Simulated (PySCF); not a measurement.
PySCF input (HF/def2-TZVPD):

```python
from pyscf import gto, scf, dft

mol = gto.M(
    atom='''
    Na   -0.00000000   -0.00000000   -0.90343180
    F     0.00000000    0.00000000    1.10419443
    ''',
    basis='def2-tzvpd',
    charge=-1,
    spin=1,
    symmetry='C2v',
    verbose=4,
)

mf = scf.UHF(mol).density_fit(auxbasis='def2-universal-jkfit')
mf.conv_tol = 1e-9
mf.max_cycle = 100
mf.max_memory = 1500
mf.kernel()
if not mf.converged:
    mf = mf.newton()
    mf.kernel(mf.make_rdm1())
mf.analyze()
```

End of the output:

```
Extra cycle  E= -261.385622708999  delta_E= -3.4e-11  |g|= 2.31e-06  |ddm|= 4.94e-05
converged SCF energy = -261.385622708999  <S^2> = 0.75004248  2S+1 = 2.0000425
**** SCF Summaries ****
Total Energy =                        -261.385622708998767
Nuclear Repulsion Energy =              26.094769583220682
One-electron Energy =                 -425.141602554755536
Two-electron Energy =                  137.661210262536059
Two-electron Coulomb Energy =          161.975209353354899
DFT Exchange-Correlation Energy =      -24.313999090818839
HOMO-LUMO gap [eV] =                     3.339948093155064
Wave-function symmetry = A1
alpha occupancy for each irrep:     A1   A2   B1   B2
                                     7    0    2    2
beta  occupancy for each irrep:     A1   A2   B1   B2
                                     6    0    2    2
**** MO energy ****
alpha MO #1 (A1 #1), energy= -40.2841568717788 occ= 1
alpha MO #2 (A1 #2), energy= -25.9352639810397 occ= 1
alpha MO #3 (A1 #3), energy= -2.60750088227602 occ= 1
alpha MO #4 (A1 #4), energy= -1.33238341644567 occ= 1
alpha MO #5 (B1 #1), energy= -1.3300929075139 occ= 1
alpha MO #6 (B2 #1), energy= -1.3300929075139 occ= 1
alpha MO #7 (A1 #5), energy= -1.18856060294598 occ= 1
alpha MO #8 (A1 #6), energy= -0.307829867843267 occ= 1
alpha MO #9 (B1 #2), energy= -0.294676378802847 occ= 1
alpha MO #10 (B2 #2), energy= -0.294676378802847 occ= 1
alpha MO #11 (A1 #7), energy= -0.0165868788614532 occ= 1
alpha MO #12 (B1 #3), energy= 0.106153950683218 occ= 0
alpha MO #13 (B2 #3), energy= 0.106153950683218 occ= 0
alpha MO #14 (A1 #8), energy= 0.115738377204295 occ= 0
alpha MO #15 (B1 #4), energy= 0.188039608382762 occ= 0
alpha MO #16 (B2 #4), energy= 0.188039608382761 occ= 0
alpha MO #17 (A1 #9), energy= 0.193048305917415 occ= 0
alpha MO #18 (A1 #10), energy= 0.24045034992939 occ= 0
alpha MO #19 (A1 #11), energy= 0.31649401059218 occ= 0
alpha MO #20 (B1 #5), energy= 0.348201710770807 occ= 0
alpha MO #21 (B2 #5), energy= 0.348201710770804 occ= 0
alpha MO #22 (B1 #6), energy= 0.411853180187677 occ= 0
alpha MO #23 (B2 #6), energy= 0.411853180187675 occ= 0
alpha MO #24 (A1 #12), energy= 0.432070882939423 occ= 0
alpha MO #25 (A2 #1), energy= 0.432070882939452 occ= 0
alpha MO #26 (A1 #13), energy= 0.438855417265413 occ= 0
alpha MO #27 (B1 #7), energy= 0.514465234316346 occ= 0
alpha MO #28 (B2 #7), energy= 0.514465234316345 occ= 0
alpha MO #29 (A1 #14), energy= 0.54321898889183 occ= 0
alpha MO #30 (A1 #15), energy= 0.625821320384709 occ= 0
alpha MO #31 (A1 #16), energy= 0.860125693624823 occ= 0
alpha MO #32 (A2 #2), energy= 0.860125693624841 occ= 0
alpha MO #33 (A1 #17), energy= 0.926187434567403 occ= 0
alpha MO #34 (B1 #8), energy= 0.98293242317825 occ= 0
alpha MO #35 (B2 #8), energy= 0.982932423178251 occ= 0
alpha MO #36 (B1 #9), energy= 1.1719296967067 occ= 0
alpha MO #37 (B2 #9), energy= 1.1719296967067 occ= 0
alpha MO #38 (A1 #18), energy= 1.24768643699846 occ= 0
alpha MO #39 (A1 #19), energy= 1.3980066143177 occ= 0
alpha MO #40 (A2 #3), energy= 1.39800661431766 occ= 0
alpha MO #41 (A1 #20), energy= 1.40102937830147 occ= 0
alpha MO #42 (B1 #10), energy= 1.4881558036784 occ= 0
alpha MO #43 (B2 #10), energy= 1.4881558036784 occ= 0
alpha MO #44 (A1 #21), energy= 1.52694355262421 occ= 0
alpha MO #45 (B1 #11), energy= 1.67444371489932 occ= 0
alpha MO #46 (B2 #11), energy= 1.67444371489932 occ= 0
alpha MO #47 (A1 #22), energy= 1.83559512094516 occ= 0
alpha MO #48 (A1 #23), energy= 2.86288415549854 occ= 0
alpha MO #49 (A2 #4), energy= 2.86288415549849 occ= 0
alpha MO #50 (B1 #12), energy= 2.92708417052362 occ= 0
alpha MO #51 (B2 #12), energy= 2.92708417052362 occ= 0
alpha MO #52 (A1 #24), energy= 3.01289971257352 occ= 0
alpha MO #53 (A1 #25), energy= 4.0995160462816 occ= 0
alpha MO #54 (B1 #13), energy= 4.10836992290093 occ= 0
alpha MO #55 (B2 #13), energy= 4.10836992290092 occ= 0
alpha MO #56 (A1 #26), energy= 4.65671745539952 occ= 0
alpha MO #57 (A1 #27), energy= 4.80759349496046 occ= 0
alpha MO #58 (A1 #28), energy= 6.36365017296134 occ= 0
alpha MO #59 (A2 #5), energy= 6.36365017296141 occ= 0
alpha MO #60 (B1 #14), energy= 6.3916917334192 occ= 0
alpha MO #61 (B2 #14), energy= 6.39169173341919 occ= 0
alpha MO #62 (A1 #29), energy= 6.45927103962858 occ= 0
alpha MO #63 (A1 #30), energy= 7.73825754956837 occ= 0
alpha MO #64 (A2 #6), energy= 7.73825754956829 occ= 0
alpha MO #65 (B1 #15), energy= 7.74247573297227 occ= 0
alpha MO #66 (B2 #15), energy= 7.74247573297227 occ= 0
alpha MO #67 (B1 #16), energy= 7.74778905193058 occ= 0
alpha MO #68 (B2 #16), energy= 7.74778905193058 occ= 0
alpha MO #69 (A1 #31), energy= 7.78298463684952 occ= 0
alpha MO #70 (A1 #32), energy= 9.40355225228011 occ= 0
alpha MO #71 (A2 #7), energy= 9.40355225228016 occ= 0
alpha MO #72 (B1 #17), energy= 9.44924956696101 occ= 0
alpha MO #73 (B2 #17), energy= 9.44924956696102 occ= 0
alpha MO #74 (A1 #33), energy= 9.49668353176259 occ= 0
alpha MO #75 (A1 #34), energy= 59.0592089954812 occ= 0
beta  MO #1 (A1 #1), energy= -40.2833168019179 occ= 1
beta  MO #2 (A1 #2), energy= -25.9351366729451 occ= 1
beta  MO #3 (A1 #3), energy= -2.60531571375074 occ= 1
beta  MO #4 (A1 #4), energy= -1.33035194736888 occ= 1
beta  MO #5 (B1 #1), energy= -1.32949046359223 occ= 1
beta  MO #6 (B2 #1), energy= -1.32949046359223 occ= 1
beta  MO #7 (A1 #5), energy= -1.18811907181411 occ= 1
beta  MO #8 (A1 #6), energy= -0.306223135322107 occ= 1
beta  MO #9 (B1 #2), energy= -0.294967337478369 occ= 1
beta  MO #10 (B2 #2), energy= -0.294967337478368 occ= 1
beta  MO #11 (B1 #3), energy= 0.110387053981667 occ= 0
beta  MO #12 (B2 #3), energy= 0.110387053981666 occ= 0
beta  MO #13 (A1 #7), energy= 0.11422587425408 occ= 0
beta  MO #14 (A1 #8), energy= 0.145202292913588 occ= 0
beta  MO #15 (B1 #4), energy= 0.213387158886885 occ= 0
beta  MO #16 (B2 #4), energy= 0.213387158886885 occ= 0
beta  MO #17 (A1 #9), energy= 0.228814126380061 occ= 0
beta  MO #18 (A1 #10), energy= 0.259301420094425 occ= 0
beta  MO #19 (A1 #11), energy= 0.324092968662406 occ= 0
beta  MO #20 (B1 #5), energy= 0.350422004279028 occ= 0
beta  MO #21 (B2 #5), energy= 0.35042200427903 occ= 0
beta  MO #22 (B1 #6), energy= 0.426871150743339 occ= 0
beta  MO #23 (B2 #6), energy= 0.426871150743339 occ= 0
beta  MO #24 (A1 #12), energy= 0.443279686428625 occ= 0
beta  MO #25 (A2 #1), energy= 0.44327968642866 occ= 0
beta  MO #26 (A1 #13), energy= 0.460688454477535 occ= 0
beta  MO #27 (B1 #7), energy= 0.525697964837191 occ= 0
```
